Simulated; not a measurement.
**Loss of H2: C4H3F5 → C4HF5 + H2**

Gas-phase species: C4H3F5 `FC1CC(F)(F)C1(F)F`, singlet; C4HF5 `FC1=CC(F)(F)C1(F)F`, singlet; H2 (hydrogen), singlet. This is a balance of energies; it says nothing on the path, which may need atoms to shift.

Shapes, held fixed at every level: PBE0-D4/def2-TZVP. Programs: an electronic-structure code. The zero-point and thermal change to 298 K, harmonic and unscaled (PBE0-D4/def2-TZVP), is -27.5 kJ/mol.

(1) Estimate ΔH(298 K) of this reaction.

Answers

(1) MP2/def2-TZVPP gives ΔH(298 K) = +139.7 kJ/mol; the levels span +139.7 to +163.8. The median of the levels is +152.2. No measured value is set beside it here. MP2/def2-TZVPP lies outside the range of the other correlated levels here, so it shouldn't be taken on trust.

| level | kind | ΔH(298 K) (kJ/mol) |
| --- | --- | --- |
| HF/def2-SVP | Hartree–Fock | +163.8 |
| HF/def2-TZVPP | Hartree–Fock | +144.3 |
| SPW92/def2-TZVPP | LDA | +161.2 |
| BHLYP-D4/def2-TZVPP | global hybrid | +151.2 |
| wB97X-V/def2-TZVPP | range-separated hybrid | +153.2 |
| MP2/def2-SVP | perturbation theory | +149.7 |
| CCSD/def2-SVP | coupled cluster or CI | +157.7 |
| MP2/def2-TZVPP | perturbation theory | +139.7 |

Time and hardware: 18 timed runs behind this (inputs of 2 to 12 atoms) took 0.05 s to 3.1 min of wall time each (median 4.3 s), on 2 to 4 threads of AMD EPYC 7R13 or AMD EPYC 9R14 (where recorded), plus one NVIDIA H100 GPU for 6 of the runs. Some hosts and some GPUs were shared with other jobs. The program was a development build.
